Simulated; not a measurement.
`CCBO` + `CCO` → `CCOBO` + `CC`  (ligand exchange at a B–C bond)

Gas-phase electronic energies from the program, PBE0-D4/def2-TZVP geometries. CCSD(T)/CBS adds triple-zeta CCSD(T) − MP2 to the extrapolated MP2 energy (def2 sets, frozen cores). This one scheme is used for every species. Functionals use def2-TZVPP. One conformer a species, not always the lowest.

```csv
level,ΔE (kcal/mol),difference from CCSD(T)/CBS
PBE-D4,-33.7,0.8
r2SCAN-D4,-35.5,-1.0
PBE0-D4,-34.1,0.4
PBE,-33.7,0.8
r2SCAN,-35.5,-1.0
HF/def2-TZVPP,-37.6,-3.1
MP2/def2-TZVPP,-35.3,-0.8
SCS-MP2/def2-TZVPP,-35.6,-1.1
SCS-MP2/def2-QZVPP,-35.4,-0.9
CCSD/CBS(def2),-34.7,-0.2
CCSD(T)/CBS,-34.5,0
```

Largest T1 diagnostic among the species: 0.012.

In def2-TZVPP, CCSD(T) changes the Hartree–Fock value by +2.6 kcal/mol (the triples alone add +0.1 kcal/mol) and MP2 changes it by +2.3 kcal/mol.

CCSD(T)/CBS has its own doubt, a few kJ/mol and more with outer-core shells, so smaller differences from it don't rank the levels.

Wall-clock times of runs on species here (8 to 12 atoms): PBE0-D4/def2-TZVPP single point (4 runs), 0.65 to 5.5 s each on 2 to 4 threads; CCSD(T)/def2-QZVPP single point, 4.8 min on 2 threads. The processor was Arm Neoverse V1 (where recorded). Some hosts were shared, so the times are rough. The program was a development build.
